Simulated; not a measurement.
Reaction (substitution at a C–C bond): `C=CCCC` + `BN[SiH2]C` → `BN(C=C)[SiH2]C` + `CCC`

Computed with an electronic-structure code on PBE0-D4/def2-TZVP structures; ΔE is electronic, products minus reactants. CCSD(T)/CBS is the MP2 limit (def2-TZVPP, def2-QZVPP) plus CCSD(T) − MP2 in def2-TZVPP, frozen cores. This one scheme is used for every species. DFT in def2-TZVPP. One conformer a species, not always the lowest.

```
             level  ΔE (kJ/mol)  difference from CCSD(T)/CBS
       LDA (SPW92)          1.1                        -13.3
         r2SCAN-D4          9.0                         -5.4
           PBE0-D4          8.9                         -5.5
          BHLYP-D4         11.4                         -3.0
      CAM-B3LYP-D4         11.6                         -2.8
           ωB97M-V         13.5                         -0.9
            B2PLYP         14.7                          0.3
              BLYP         15.4                          1.0
              PBE0         13.3                         -1.1
           r2SCANh         11.3                         -3.1
             BHLYP         18.1                          3.7
  CCSD(T)/def2-SVP         11.3                         -3.1
SCS-MP2/def2-TZVPP         14.9                          0.5
CCSD(T)/def2-TZVPP         13.5                         -0.9
    MP2/def2-QZVPP         12.7                         -1.7
SCS-MP2/def2-QZVPP         15.6                          1.2
       CCSD(T)/CBS         14.4                            0
```

Largest T1 diagnostic among the species: 0.012.

At CCSD(T), def2-SVP lies −3.0 kJ/mol from the extrapolated value and def2-TZVPP −0.8 kJ/mol. Leaving LDA and LC-ωPBE aside and taking each functional with its dispersion term where it has one, the values, not all of them listed here, spread over 11.0 kJ/mol, from revPBE-D4 to B2PLYP. LDA lies −9.8 kJ/mol from PBE without D4. The D4 term adds −8.0 kJ/mol with B3LYP and −4.4 kJ/mol with PBE0; it sums over pairs of atoms, weighted by their polarisabilities, and B3LYP, whose exchange is more repulsive, gets the larger term.

CCSD(T)/CBS has its own doubt, a few kJ/mol and more with outer-core shells, so smaller differences from it don't rank the levels.

B3LYP here is the variant with VWN-RPA as its local correlation; programs differ in this.

Wall-clock times of runs on species here (11 to 16 atoms): revPBE-D4/def2-TZVPP single point (4 runs), 2 to 8.1 s each on 2 to 4 threads; BHLYP-D4/def2-TZVPP single point (4 runs), 2.6 to 11 s each on 2 to 4 threads; r2SCAN-D4/def2-TZVPP single point (4 runs), 4.8 to 18 s each on 2 to 4 threads; B97M-V/def2-TZVPP single point (4 runs), 9 to 46 s each on 2 to 4 threads; MP2/def2-QZVPP single point (3 runs), 6.5 to 50 s each on 2 to 4 threads, plus one NVIDIA H100 GPU for one of the runs; PBE0-D4/def2-TZVP vibrational analysis (3 runs), 1.7 to 5.8 min each on 2 to 4 threads. The processor was Arm Neoverse V2 (where recorded). Some hosts and some GPUs were shared, so the times are rough. The program was a development build.
